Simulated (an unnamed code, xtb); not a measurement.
Final energies of Si(Me)2(OMe)2 (drawn as CO[Si](C)(C)OC), multiplicity 1 in kcal/mol relative to the start "torsions set: C1-O2-Si3-C4 = -60 deg, C4-Si3-O6-C7 = 60 deg", each level at its own relaxed geometry (xtb for GFN2-xTB, else the unnamed code in def2-SVP; the unnamed code runs restricted). These are local relaxations, not a global search.

PBE started from a stationary point reached with GFN2-xTB; PBE0 started from a stationary point reached with GFN2-xTB, and so inherits that basin.

The structure taken as zero, at PBE0/def2-SVP:

```xyz
19

C      2.1349    -0.7713     0.7455
O      1.5404     0.3556     0.1788
Si    -0.0369     0.5386    -0.3310
C     -0.4715    -0.8255    -1.5407
C     -0.1378     2.2430    -1.0537
O     -1.1040     0.5118     0.9504
C     -1.5719    -0.5853     1.6727
H      3.2304    -0.6568     0.7139
H      1.8838    -1.7054     0.2073
H      1.8450    -0.9034     1.8043
H      0.1890    -0.7814    -2.4210
H     -1.5102    -0.7191    -1.8913
H     -0.3708    -1.8315    -1.1033
H      0.1009     2.9920    -0.2836
H     -1.1496     2.4518    -1.4324
H      0.5780     2.3627    -1.8809
H     -2.4697    -0.2890     2.2389
H     -1.8543    -1.4360     1.0239
H     -0.8259    -0.9512     2.4023
```
Charge 0, spin multiplicity 1.

Some of these ends are very flat (a mode under 20 cm⁻¹), so their symmetry is not resolved and earns no star.

| start | ends at PBE0 as | GFN2-xTB | PBE | PBE0 |
|---|---|---|---|---|
| reference geometry (rough xTB geometry) | same bonds (C1); against the zero: another conformation, C–O–Si–C torsions 54/65/71/172° against 44/54/168/177° | -2.1 | 0.1 | 0.0 |
| torsions set: C1-O2-Si3-C4 = -60 deg, C4-Si3-O6-C7 = 60 deg | same bonds (C1) | 0.0 | 0.0 | 0.0 |
